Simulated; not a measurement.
`B[Si](F)(F)F` + `S[SiH2]C[SeH]` → `F[Si](F)(F)[SeH]` + `BC[SiH2]S`  (redistribution)

Gas-phase electronic energies from the program, PBE0-D4/def2-TZVP geometries. CCSD(T)/CBS is the MP2 limit (def2-TZVPP, def2-QZVPP) plus CCSD(T) − MP2 in def2-TZVPP, frozen cores. DFT in def2-TZVPP. B3LYP here is the variant with VWN-RPA as its local correlation; programs differ in this. For Se outer-core shells are correlated without core-valence functions, which leaves a few kJ/mol of doubt a bond. Scalar relativity is left out up to krypton. One conformer a species, not always the lowest.

Q: Is it downhill or uphill in electronic energy at CCSD(T)/CBS, and by how much? (Best estimate.)

A: The calculation gave: Downhill: ΔE = -149.4 kJ/mol.

Q: What do these levels give: ωB97M-V, B2PLYP, r2SCAN, B3LYP, SCS-MP2/def2-TZVPP, MP2/CBS(def2)? (An estimate is asked.)

A: the program gave: ωB97M-V -155.8, B2PLYP -148.7, r2SCAN -160.5, B3LYP -147.1, SCS-MP2/def2-TZVPP -145.1, MP2/CBS(def2) -157.1 kJ/mol.

Largest T1 diagnostic among the species: 0.012.

Wall-clock times of runs on species here (6 to 11 atoms): PBE0-D4/def2-TZVPP single point (4 runs), 1.9 to 4.7 s each; CCSD(T)/def2-TZVPP single point (4 runs), 70 s to 8.1 min each. They ran on 2 to 4 threads of Arm Neoverse V1 or Arm Neoverse V2 (where recorded). Some hosts were shared, and the program was a development build.
